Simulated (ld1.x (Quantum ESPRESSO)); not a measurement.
# Tm TM semilocal: all-electron and pseudo phase curves

ld1.x (Quantum ESPRESSO) 7.5 input, shortened:

```
&input
   title='Tm', zed=69., rel=1, dft='PBE', iswitch=3,
   config='[Xe] 4f12 5d1 6s2 6p0'
 /
 &inputp
   pseudotype=1, tm=.true., lloc=1,
   nlcc=.false.
 /
3
6S  1  0   2.00   0.00  3.35  3.35  0.0
5D  3  2   1.00   0.00  2.40  2.40  0.0
6P  2  1   0.00   0.00  4.20  4.20  0.0
 &test
   configts(1)='5d1 6s2 6p0'
 /
```

The phase is arctan(r·u′/u) with u = r·R(r), unwrapped; energies in Ry, scanned from -2 to 5 Ry. A pole is an energy at which the radial function vanishes at the test radius. The pseudo phase is shifted by a multiple of π to meet the all-electron one at the reference energy, and phase errors are pseudo minus all-electron; the curves can meet again beyond the range given. Levels narrower than the energy grid can be missing from the lists of poles.

| channel | radius (bohr) | reference energy (Ry) | poles, all-electron | poles, pseudo | unbroken range about the reference energy with phases within 0.05 rad | phase error 1 Ry above the reference energy (rad) |
| --- | --- | --- | --- | --- | --- | --- |
| s | 4.53 | -0.33 | 0.01, 2.62 | 0.01, 2.14, 4.54 | below 0.7 | -0.037 |
| p | 4.53 | -0.10 | 0.60, 3.44 | 0.57, 2.73 | below 1.1 | -0.024 |
| d | 4.53 | -0.14 | -0.03, 1.77, 4.90 | -0.03, 1.76, 4.85 | below 3.0 | -0.004 |

Phases in the p channel:

| E (Ry) | all-electron | pseudo |
| --- | --- | --- |
| -2.00 | 1.404 | 1.402 |
| -1.76 | 1.390 | 1.389 |
| -1.52 | 1.373 | 1.372 |
| -1.28 | 1.350 | 1.349 |
| -1.04 | 1.317 | 1.316 |
| -0.80 | 1.266 | 1.264 |
| -0.56 | 1.169 | 1.167 |
| -0.32 | 0.909 | 0.907 |
| -0.08 | -0.246 | -0.246 |
| 0.16 | -1.247 | -1.251 |
| 0.40 | -1.481 | -1.488 |
| 0.64 | -1.584 | -1.596 |
| 0.88 | -1.657 | -1.680 |
| 1.12 | -1.731 | -1.783 |
| 1.36 | -1.838 | -2.005 |
| 1.60 | -2.082 | -3.136 |
| 1.84 | -3.083 | -4.319 |
| 2.08 | -4.203 | -4.541 |
| 2.32 | -4.469 | -4.630 |
| 2.56 | -4.572 | -4.683 |
| 2.80 | -4.629 | -4.724 |
| 3.04 | -4.667 | -4.762 |
| 3.28 | -4.696 | -4.807 |
| 3.52 | -4.721 | -4.872 |
| 3.76 | -4.744 | -5.008 |
| 4.00 | -4.769 | -5.608 |
| 4.24 | -4.797 | -7.307 |
| 4.48 | -4.834 | -7.630 |
| 4.72 | -4.891 | -7.728 |
| 4.96 | -5.000 | -7.777 |

Cost: the run behind this took 1.5 s on one thread (processor not recorded).
